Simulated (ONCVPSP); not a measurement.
## curium, ONCV: configuration errors across variants

* Element: curium (Cm)
* Generator: ONCVPSP 4.0.1
* Type: optimised norm-conserving Vanderbilt (ONCV)
* Functional: LDA (Perdew-Zunger)
* Relativity: scalar-relativistic
* Frozen core: [Xe] 4f14 5d10
* Valence charge: 18
* Reference configuration: 5f6.5 6s2 6p6 6d1.5 7s2
* Partial waves: 6s+7s: rc 1.75 bohr, ncon 4, nbas 8, qcut 5.8 1/bohr, 2 projectors; 6p: rc 2.65 bohr, ncon 4, nbas 8, qcut 5.2 1/bohr, 2 projectors, debl 2 Ha; 6d: rc 3.85 bohr, ncon 4, nbas 8, qcut 4.5 1/bohr, 2 projectors, debl 0.6 Ha; 5f: rc 1.80 bohr, ncon 5, nbas 10, qcut 8.7 1/bohr, 3 projectors, debl 0.5 Ha
* Local potential: polynomial inside 1.40 bohr (lpopt 5, dvloc0 -1 Ha)
* Core correction: polynomial model core, fcfact 0.2

All-electron excitation energies from the reference (eV): (1) 5f7 6s2 6p6 6d1 7s2 -2.755; (2) 5f7 6s2 6p6 6d1 7s1 4.631; (3) 5f7 6s2 6p6 6d1 7s0 17.777; (4) 5f7 6s2 6p6 6d2 7s0 6.827.

2 further variants failed, have other tests or another functional or relativity, and are left out.

A true bound ghost makes a file unfit for plane-wave use even where its test errors are small: the radial tests pick states by their node count and pass the ghost by.

Errors AE − PS in meV (a dash: test not solved or not reliable):

```tsv
change	(1)	(2)	(3)	(4)	bound ghosts	GHOST(+) flags above zero
base	-18	-18	-21	-7.0	s, f	p, f
core correction polynomial model core, fcfact 0.7	-18	-18	-22	-7.2	s, f	p, f
s: qcut 4.4; p: qcut 4; d: qcut 3.4; f: qcut 6.7	-14	-7.3	-4.7	+21	s, f	p, d
core correction polynomial model core, fcfact 0.36	-18	-18	-21	-7.1	s, f	p, f
```

Problem. Give the same row for: all radii but the core radius scaled by about 1.15 (s 2.02, p 3.04, d 4.44, f 2.08 bohr); local potential polynomial inside 1.62 bohr (lpopt 5, dvloc0 -1 Ha).

Solution. -8.6, -3.8, -2.6, +17; bound ghosts: none; GHOST(+) flags above zero: s, p, d.

Timing: 5 timed runs behind this needed 5.9 to 6 s of wall time each (median 6 s), on one thread (processor not recorded).
